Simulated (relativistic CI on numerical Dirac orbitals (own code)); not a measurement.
## Energy levels of Lv XCVIII

Method of calculation: Dirac-Coulomb-Breit CI, separate exchange-only KLI orbitals for each configuration, QED by a radiative potential, unscaled Slater integrals (own radial code, finite nucleus).

Configurations in the expansion (outside the closed core [Ne]): 3s2 3p6 3d, 3s2 3p5 3d2, 3s 3p6 3d2, 3s2 3p6 4s, 3s2 3p6 4p, 3s2 3p6 4d, 3s2 3p5 3d 4s, 3s2 3p6 4f, 3s2 3p5 3d 4p, 3s2 3p5 3d 4d, 3s2 3p6 5s, 3s2 3p5 3d 4f, 3s2 3p6 5p, 3s 3p6 3d 4s, 3s2 3p6 5d, 3s2 3p6 5f, 3s2 3p6 5g, 3s 3p6 3d 4p, 3s 3p6 4s2, 3s2 3p5 3d 5s, 3s2 3p6 6s, 3p6 3d3, 3p5 3d4, 3p5 3d3 4s, 3p6 3d2 4s, 3p5 3d2 4s2. Double excitations out of closed p, d and f shells are left out; levels of such configurations are missing from the list, as are those of other unlisted configurations, and high levels can miss mixing partners. These lack a partner that the ground configuration has and come out too high: 3s2 3p5 3d 4p, 3s2 3p5 3d 4d, 3s2 3p5 3d 4f, 3s2 3p5 3d 5s.

The lowest level is 3s2 3p6 3d 2D_3/2, with 100 % of that term; Hund's rules for 3s2 3p6 3d give 2D with J = 3/2, in agreement.

```
No.  Configuration  Term     J  E (10³ cm⁻¹)    %  Next component (%)  Landé g  Lifetime (s)
  1     3s2 3p6 3d    2D   3/2           0.0  100                        0.763              
  2    3s2 3p5 3d2   4D°   3/2        3754.7   32              28 4F°    0.901      9.70e-11
  3    3s2 3p5 3d2   4D°   1/2        3838.7   72              25 2P°    0.191      1.25e-11
  4    3s2 3p5 3d2   4F°   5/2        3848.8   30              24 2D°    0.966      2.52e-11
  5    3s2 3p5 3d2   2G°   7/2        3849.4   36              29 2F°    0.990      3.87e-02
  6    3s2 3p5 3d2   2P°   3/2        4245.8   38              18 2D°    1.280      4.99e-11
  7     3s2 3p6 3d    2D   5/2        4958.0  100                        1.167      7.90e-10
  8    3s2 3p5 3d2   4D°   5/2        8612.5   48              24 2F°    1.202      3.96e-10
  9    3s2 3p5 3d2   4G°   9/2        8640.8   69              22 2G°    1.137      5.42e-10
 10    3s2 3p5 3d2   4F°   7/2        8711.6   49              23 4D°    1.190      2.67e-11
 11    3s2 3p5 3d2   2H°  11/2        8775.9   78              22 4G°    1.096      9.13e-07
 12    3s2 3p5 3d2   4D°   3/2        8787.8   49              32 2D°    1.079      4.85e-12
 13    3s2 3p5 3d2   4P°   5/2        8799.2   40              28 2F°    1.198      1.55e-11
 14    3s2 3p5 3d2   2G°   7/2        8819.9   42              29 2F°    1.070      1.20e-10
 15    3s2 3p5 3d2   2S°   1/2        8944.5   38              28 4P°    1.583      5.65e-11
 16    3s2 3p5 3d2   2G°   7/2        8990.8   37              35 2F°    1.078      4.94e-11
 17    3s2 3p5 3d2   4D°   5/2        9026.0   52              37 2D°    1.236      3.28e-11
 18    3s2 3p5 3d2   2G°   9/2        9044.2   66              21 2H°    1.063      2.72e-08
 19    3s2 3p5 3d2   4S°   3/2        9093.8   40              28 2D°    1.452      4.29e-11
 20    3s2 3p5 3d2   2D°   3/2        9351.2   49              22 4F°    0.856      8.85e-14
 21    3s2 3p5 3d2   2F°   5/2        9408.6   80              13 2D°    0.873      8.25e-14
 22    3s2 3p5 3d2   2P°   1/2        9488.8   73              21 4D°    0.591      7.87e-14
 23    3s2 3p5 3d2   4G°  11/2       13571.4   78              22 2H°    1.198      4.14e-10
 24    3s2 3p5 3d2   2D°   5/2       13717.7   53              18 2F°    1.181      4.41e-11
 25    3s2 3p5 3d2   4F°   9/2       13732.6   53              40 2G°    1.184      3.98e-10
 26    3s2 3p5 3d2   2F°   7/2       13797.2   51              42 4D°    1.212      7.11e-13
 27    3s2 3p5 3d2   2P°   1/2       13916.4   60              26 2S°    1.057      1.41e-10
 28    3s2 3p5 3d2   2F°   7/2       14100.9   48              32 4D°    1.163      2.48e-13
 29    3s2 3p5 3d2   2P°   3/2       14256.0   50              27 2D°    1.248      2.06e-12
 30    3s2 3p5 3d2   2D°   5/2       14396.1   59              16 2F°    1.143      6.88e-14
```

Energies count from the lowest computed level; ° marks odd parity; lifetimes are radiative, by E1, M1, E2, M2, E3 decay to levels of this space only.

The mean weight of the leading LS term, summed over parents, in these 30 levels is 56 %, and that of the leading jj configuration (from the same eigenvectors) 100 %, so jj coupling describes them better and the LS labels are nominal.

At this charge energies of transitions that change n are usually good to better than 1 %, and those within a shell (Δn = 0) to a few per cent.

LS names give the leading component of a level, which can be under half, so a name can repeat, a term be missing and a line seem to break the LS rules.

Timing: the run behind this took 1.3 s of wall time on one thread of Intel Xeon 6975P-C (Granite Rapids). The host was shared with other jobs.
